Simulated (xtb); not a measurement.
xtb input:

```bash
xtb mol.xyz --gfn 2 --ohess tight --chrg -1 --uhf 1
```
mol.xyz:
```
4

As     0.01635937    -0.00680821     0.67155905
H     -0.71731975    -0.96542142    -0.24605005
H     -0.52570877     1.12378966    -0.18083689
H      1.23556008    -0.12899783    -0.19192637
```

### Question
Predict the final energy.

### Answer
-3.99046 Eh (GFN2-xTB), for the optimised doublet AsH3 radical anion. It does not keep the starting pyramid: one As–H bond stretches far beyond the other two, and that hydrogen carries much of the charge (-0.62 e).
